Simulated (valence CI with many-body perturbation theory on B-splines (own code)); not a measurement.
## Questions on At XXXVI

Computed by configuration interaction combined with many-body perturbation theory (CI+MBPT): four valence electrons over a frozen Dirac-Fock core [Kr] 4d10, a basis of 7 s, 7 p, 7 d, 7 f, 4 g, 2 h functions for each j, with the one-electron correlation potential Σ1, the two-electron term Σ2, the three-electron term Σ3, Breit, model QED; selected CI, second order for the rest, scaled by the run's own slope (own B-spline code, finite nucleus).

No measured spectrum was set against this ion. As an estimate, large intervals hold to a few tenths of a per cent, small ones and those within an open d or f shell to about a per cent. Excitations out of the core, of the other parity, are not computed and may begin above about 213 eV (a cautious bound); beyond it only levels of the ground parity were kept, without lifetimes.

Levels are named by their leading jj configuration (3d3/2^4 stands for four electrons in 3d with j = 3/2), which in mixed levels can hold well under half, so a name can repeat and another be missing.

Rates and lifetimes use the calculated energies. Strong lines usually hold to 10 to 20 %, long lifetimes can be off by a factor of two.

(1) What is the ground level?

(2) What is the ionisation energy?

(3) How well does LS coupling describe the low levels?

(4) Name the longest-lived excited levels whose lifetime is computed, and their main decay.

Answers

(1) (4f5/2^4) J=4, composition 59 % 4f⁴ ⁵I + 30 % 4f⁴ ³H + 4 % 4f⁴ ¹G, g = 0.703.

(2) 1433.6 eV; NIST lists 1450 ± 70 eV (theoretical).

(3) Among the lowest 20 levels the leading LS term, summed over configurations, holds 46 % on average. For single configurations the figures are 46 % in LS and 82 % in jj coupling. Terms mix most in the J = 4 level at 76174 cm⁻¹, where the leading one holds 25 %.

(4) (4f5/2^4) J=2 at 41965 cm⁻¹ lives 30.3 s, mostly by E2 to (4f5/2^4) J=4.

Run time: the calculation behind this needed 3.6 min of wall time on one thread of Intel Xeon at 2.3 GHz. The host was shared, so the time is rough.
